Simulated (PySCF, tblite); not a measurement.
Isomers of C4H11SSi (doublet state), one GFN2-xTB conformer each. Single-point energies are computed at B3LYP/pcH-1 (PySCF, gas phase, no added dispersion term), electronic only. GFN2-xTB treats the open shell by occupation alone, and not every SCF solution was tested for stability.

| SMILES | GFN2-xTB relative energy (kcal/mol) |
| --- | --- |
| [CH2][SiH2]CCCS | 12.3 |
| C[SiH2]C[CH]CS | 0.0 |

Conformers: `[CH2:1][SiH2:2][CH2:3][CH2:4][CH2:5][SH:6]` (doublet state) with H–C1–Si2–C3 97° and -83°, C1–Si2–C3–C4 64°, Si2–C3–C4–C5 179°, C3–C4–C5–S6 178°, C4–C5–S6–H 62°; `[CH3:1][SiH2:2][CH2:3][CH:4][CH2:5][SH:6]` (doublet state) with C1–Si2–C3–C4 164°, Si2–C3–C4–C5 81°, C3–C4–C5–S6 -85°, C4–C5–S6–H -61°.

Question: What does B3LYP/pcH-1 give for the same structures?

Answer: 
| SMILES | B3LYP/pcH-1 E (Eh) | B3LYP/pcH-1 (kcal/mol) | GFN2-xTB (kcal/mol) | point group |
| --- | --- | --- | --- | --- |
| C[SiH2]C[CH]CS | -846.72252 | 0.0 | 0.0 | C1 |
| [CH2][SiH2]CCCS | -846.71395 | 5.4 | 12.3 | C1 |

Both levels put the same isomer lowest. 

Question: What happens when harmonic zero-point energies from GFN2-xTB frequencies are added?

Answer: 
```tsv
SMILES	ZPE (kcal/mol)	electronic (kcal/mol)	with ZPE (kcal/mol)
C[SiH2]C[CH]CS	81.8	0.0	0.0
[CH2][SiH2]CCCS	81.6	5.4	5.2
```

The zero-point energies span 0.2 kcal/mol. The order is unchanged.

Wall-clock times with 17 atoms in the input: PySCF (2 runs), 83 to 93 s each. They ran on one thread of Arm Neoverse V1 or Arm Neoverse V2. Each time covers all that its run computed. The hosts were shared with other jobs, which can slow a run.
